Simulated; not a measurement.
Problem. The mean radii <r> (bohr) of the occupied orbitals of an atom or ion are listed with their occupations. Method: scalar-relativistic Kohn-Sham, PBEsol, spin-polarised, spherical densities, finite nucleus; Fermi nuclear charge, rms radius of each element as measured or else 0.836 A^(1/3) + 0.57 fm; computed with a radial shooting solver on a logarithmic mesh with Libxc functionals.

| orbital | occ. | <r> |
|---|---|---|
| 1s up | 1 | 0.01106 |
| 1s down | 1 | 0.01106 |
| 2s up | 1 | 0.04636 |
| 2s down | 1 | 0.04636 |
| 2p up | 3 | 0.04521 |
| 2p down | 3 | 0.04521 |
| 3s up | 1 | 0.1203 |
| 3s down | 1 | 0.1203 |
| 3p up | 3 | 0.1279 |
| 3p down | 3 | 0.1279 |
| 3d up | 5 | 0.1173 |
| 3d down | 5 | 0.1173 |
| 4s up | 1 | 0.2573 |
| 4s down | 1 | 0.2573 |
| 4p up | 3 | 0.2836 |
| 4p down | 3 | 0.2836 |
| 4d up | 5 | 0.2928 |
| 4d down | 5 | 0.2928 |
| 4f up | 7 | 0.2806 |
| 4f down | 7 | 0.2806 |
| 5s up | 1 | 0.5154 |
| 5s down | 1 | 0.5154 |
| 5p up | 3 | 0.5894 |
| 5p down | 3 | 0.5894 |
| 5d up | 5 | 0.6747 |
| 5d down | 5 | 0.6746 |
| 6s up | 1 | 1.111 |
| 6s down | 1 | 1.107 |
| 6p up | 3 | 1.409 |
| 6p down | 3 | 1.395 |
| 5f up | 7 | 0.9001 |
| 5f down | 7 | 0.8937 |
| 7s up | 1 | 2.724 |
| 6d up | 2 | 2.156 |

Name the element and its charge. Open shells, if any, are filled with parallel spins first.

Solution. Z = 105, dubnium, charge +2: Db2+ in [Rn] 5f14 6d2 7s1. The 1s radius gives Z: for a bare nucleus <r> = (2 gamma + 1)/(2Z) with gamma = sqrt(1 - (Z/c)^2), 0.01088 bohr for Z = 105, and screening makes it slightly larger (0.01106 here). The occupations add up to 103, and the charge is Z minus that.

The calculation behind this took 0.4 s of wall time on one thread (processor not recorded).
